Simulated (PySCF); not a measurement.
C4H8BN. Atoms are numbered in the order given.

```xyz
14

C      1.9690    -0.4846    -0.4900
B      0.7706     0.0180     0.3792
C      0.3081     1.4200     0.7894
N     -0.8316     1.1104     0.2404
C     -0.7694    -0.3842     0.3638
C     -1.4160    -1.1629    -0.7562
H      1.6804    -0.4350    -1.5550
H      2.8913     0.1003    -0.3643
H      2.1851    -1.5455    -0.2831
H      0.6100     2.4564     0.9819
H     -1.1907    -0.6516     1.3425
H     -1.2775    -2.2435    -0.5995
H     -0.9818    -0.9082    -1.7351
H     -2.4984    -0.9651    -0.8087
```

Geometry: PBE0-D3(BJ)/def2-SVP. The structure was generated by enumeration; whether it is a known compound was not checked.

Level of theory: HF/pcSseg-1 in PySCF.

GIAO shieldings, no solvent; atoms alike by connectivity are averaged. δ = σ(ref) − σ: ¹³C against TMS (σ = 192.6 ppm); ¹¹B against BF3 (σ = 102.7 ppm); ¹⁵N against NH3 (σ = 267.3 ppm); ¹H against TMS (σ = 31.99 ppm), references at their B3LYP-D3(BJ)/def2-TZVP geometries, non-relativistic.

| nucleus | atoms | count | δ (ppm) |
|---|---|---|---|
| ¹³C | C3 | 1 | 230.2 |
| ¹³C | C5 | 1 | 63.0 |
| ¹³C | C6 | 1 | 18.5 |
| ¹³C | C1 | 1 | 0.7 |
| ¹¹B | B2 | 1 | 23.8 |
| ¹⁵N | N4 | 1 | 516.5 |
| ¹H | H10 | 1 | 10.73 |
| ¹H | H11 | 1 | 3.86 |
| ¹H | H12, H13, H14 | 3 | 1.67 |
| ¹H | H7, H8, H9 | 3 | 0.77 |
